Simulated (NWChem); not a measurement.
```
                     SMILES    formula       geometry optimised at
-  ------------------------  ---------  --------------------------
A                  CC[SiH3]     C2H8Si         PBE-D3(BJ)/def2-SVP
B               CC(F)=C=CCl    C4H4ClF  B3LYP/6-31G* (spherical d)
C  [OH][W]([OH])(=[NH])=[O]     WNH3O3               PBE0/def2-SVP
D         Cl[Si@@H](C=O)C#C  C3H3ClOSi               PBE0/def2-SVP
```

**Question.** Rank by dipole moment, lowest first, as NWChem gives it at PBE0/def2-SVP; def2 core potentials past Kr. Flexible species stand in one conformer each, which need not be the lowest.

**Answer.** A (0.85 D), D (1.71 D), B (2.18 D), C (3.84 D)
